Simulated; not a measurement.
The numbers below are computed, except where a source is named.
Problem. Species: U+. Configuration: [Rn] 5f3 7s2 (the NIST ground configuration). Code: a radial shooting solver on a logarithmic mesh with Libxc functionals. Model: scalar-relativistic Kohn-Sham, r2SCAN, spin-unpolarised, spherical densities, finite nucleus; meta-GGA in the generalised Kohn-Sham scheme; Fermi nuclear charge, rms radius 5.8571 fm. Some entries of the table are withheld. Estimate them.

| orbital | occ. | eigenvalue (eV) | <r^2> (bohr^2) |
|---|---|---|---|
| 1s | 2 | -116058.4 | 0.0002620 |
| 2s | 2 | (1) | (2) |
| 2p | 6 | -18075.58 | (3) |
| 3s | 2 | -5510.766 | 0.02502 |
| 3p | 6 | -4488.517 | 0.02684 |
| 3d | 10 | -3596.714 | 0.02238 |
| 4s | 2 | -1418.612 | 0.1156 |
| 4p | 6 | -1083.425 | 0.1347 |
| 4d | 10 | -743.4173 | 0.1473 |
| 4f | 14 | -383.6168 | 0.1473 |
| 5s | 2 | -321.9809 | 0.5001 |
| 5p | 6 | -218.6902 | 0.6346 |
| 5d | 10 | (4) | 0.8877 |
| 6s | 2 | -56.4518 | 2.435 |
| 6p | 6 | (5) | (6) |
| 5f | 3 | -10.4365 | 2.633 |
| 7s | 2 | -9.9470 | 15.56 |

Solution. 
(1) 2s eigenvalue (eV): -21744.03
(2) 2s <r^2> (bohr^2): 0.003912
(3) 2p <r^2> (bohr^2): 0.003497
(4) 5d eigenvalue (eV): -108.4001
(5) 6p eigenvalue (eV): -31.3609
(6) 6p <r^2> (bohr^2): 3.669

Run time: the run behind this took 0.21 s on one thread (processor not recorded).
